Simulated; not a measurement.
Single points on nido-7,8,9,10-C4B7H11 (C4H11B7).

```yaml
crystal:
  periodic: [false, false, false]
  atoms:
    - {symbol: C, position_ang: [-0.330408, -0.939603, 1.268971]}
    - {symbol: C, position_ang: [-1.412954, 0.548414, -0.405669]}
    - {symbol: B, position_ang: [1.313481, 0.737499, -0.189149]}
    - {symbol: B, position_ang: [-0.182441, 1.577372, 0.236511]}
    - {symbol: B, position_ang: [0.586653, 0.493974, 1.417994]}
    - {symbol: B, position_ang: [0.850950, -0.696912, -1.175174]}
    - {symbol: C, position_ang: [-1.099252, 0.365176, 1.058324]}
    - {symbol: B, position_ang: [1.216548, -0.910447, 0.530978]}
    - {symbol: C, position_ang: [-0.861594, -0.629351, -1.209917]}
    - {symbol: B, position_ang: [-0.236398, -1.703783, -0.162577]}
    - {symbol: B, position_ang: [-0.011576, 0.843396, -1.373842]}
    - {symbol: H, position_ang: [-0.453300, -1.464387, 2.225177]}
    - {symbol: H, position_ang: [-2.343980, 1.044378, -0.710078]}
    - {symbol: H, position_ang: [2.348629, 1.340171, -0.335530]}
    - {symbol: H, position_ang: [-0.393784, 2.746952, 0.428184]}
    - {symbol: H, position_ang: [0.955742, 0.896358, 2.491850]}
    - {symbol: H, position_ang: [1.471554, -1.135125, -2.112679]}
    - {symbol: H, position_ang: [-1.801789, 0.727690, 1.820220]}
    - {symbol: H, position_ang: [2.139801, -1.525427, 1.005848]}
    - {symbol: H, position_ang: [-1.386399, -0.919394, -2.129320]}
    - {symbol: H, position_ang: [-0.281884, -2.902734, -0.302899]}
    - {symbol: H, position_ang: [-0.087601, 1.505762, -2.377234]}
basis:
  gaussian: {orbitals: def2-TZVP, initial_orbitals: start.molden}
hamiltonian: {xc: {name: r2SCANh}, dispersion: d4}
scf: {omitted_lower_state_checks: [starts]}
output: {forces: true, orbitals: {seedname: orbitals}}
```

The file start.molden holds the orbitals of an earlier run on this structure, at another level or in another basis.

```sh
$ dft run in.yaml --threads 4 --pin off --events-out ev --progress --plain --max-ram 6963MiB
```

Shortened log:

```
Functional definition: r2SCANh
2387 factors; their error is unknown
mean field evaluation 1: about -9061.1629 eV, gradient 6.3e0 eV
mean field evaluation 2: about -9061.2129 eV, gradient 4.6e-2 eV
mean field evaluation 4: about -9061.1937 eV, gradient 6.6e-4 eV
mean field -9061.19371666 eV, -332.9927271897 hartree, gradient 2.0e-5 eV, S^2 0.000000; 0 other end points of the search recorded, 0 dependent functions left out
reference -9061.19373442 eV, -332.9927278423 hartree; 35, 35 occupied and 372, 372 virtual orbitals, 2387 factors
Total energy: -9061.42146566 eV, -333.0010968109 hartree
Atom 0 at    -0.330408    -0.939603     1.268971 Å, force    -0.121823    -0.134365     0.176695 eV/Å
Atom 1 at    -1.412954     0.548414    -0.405669 Å, force    -0.239915     0.098031    -0.013883 eV/Å
Atom 2 at     1.313481     0.737499    -0.189149 Å, force     0.214748     0.170968    -0.024637 eV/Å
Atom 3 at    -0.182441     1.577372     0.236511 Å, force    -0.057201     0.302008     0.050103 eV/Å
Atom 4 at     0.586653     0.493974     1.417994 Å, force     0.081947     0.104512     0.267473 eV/Å
Atom 5 at     0.850950    -0.696912    -1.175174 Å, force     0.188534    -0.104359    -0.190255 eV/Å
Atom 6 at    -1.099252     0.365176     1.058324 Å, force    -0.208564     0.079988     0.132319 eV/Å
Atom 7 at     1.216548    -0.910447     0.530978 Å, force     0.243829    -0.136630     0.067412 eV/Å
Atom 8 at    -0.861594    -0.629351    -1.209917 Å, force    -0.189213    -0.094972    -0.138728 eV/Å
Atom 9 at    -0.236398    -1.703783    -0.162577 Å, force    -0.057365    -0.184412    -0.011074 eV/Å
Atom 10 at    -0.011576     0.843396    -1.373842 Å, force    -0.027919     0.168508    -0.244870 eV/Å
Atom 11 at    -0.453300    -1.464387     2.225177 Å, force     0.084635     0.323078    -0.527615 eV/Å
Atom 12 at    -2.343980     1.044378    -0.710078 Å, force     0.557273    -0.284279     0.176669 eV/Å
Atom 13 at     2.348629     1.340171    -0.335530 Å, force    -0.481286    -0.276394     0.068535 eV/Å
Atom 14 at    -0.393784     2.746952     0.428184 Å, force     0.096099    -0.532912    -0.087296 eV/Å
Atom 15 at     0.955742     0.896358     2.491850 Å, force    -0.173478    -0.184816    -0.488554 eV/Å
Atom 16 at     1.471554    -1.135125    -2.112679 Å, force    -0.285566     0.203395     0.420320 eV/Å
Atom 17 at    -1.801789     0.727690     1.820220 Å, force     0.423436    -0.206126    -0.448219 eV/Å
Atom 18 at     2.139801    -1.525427     1.005848 Å, force    -0.420298     0.282082    -0.208306 eV/Å
Atom 19 at    -1.386399    -0.919394    -2.129320 Å, force     0.306781     0.193482     0.508611 eV/Å
Atom 20 at    -0.281884    -2.902734    -0.302899 Å, force     0.035926     0.516527     0.056988 eV/Å
Atom 21 at    -0.087601     1.505762    -2.377234 Å, force     0.029422    -0.303312     0.458313 eV/Å
Dipole moment:    -0.769808     0.144274     0.183013 e Å
Checks for a lower state left out: starts
```

Run time 23 s (4 threads of Intel Xeon on a shared host), peak host memory 1.8 GiB.

The first input with `gaussian: {orbitals: def2-SVP, initial_orbitals: start.molden}`, `hamiltonian: {xc: pbe0, dispersion: d4}`, `output: {orbitals: {seedname: orbitals}}` (abridged; 4.1 s):

```
Functional definition: PBE0
mean field -9046.53326528 eV, -332.4539655384 hartree, gradient 9.9e-6 eV, S^2 0.000000
Total energy: -9047.27120250 eV, -332.4810842313 hartree
Checks for a lower state left out: starts
```

As the first input, with `hamiltonian: {xc: pbe, dispersion: d4}`, `output: {orbitals: {seedname: orbitals}}` (abridged; 7.5 s):

```
Functional definition: PBE
mean field -9053.21922621 eV, -332.6996700708 hartree, gradient 1.9e-5 eV, S^2 0.000000
Total energy: -9054.09287399 eV, -332.7317760344 hartree
Checks for a lower state left out: starts
```

Geometry: PBE-D4/def2-SVP.
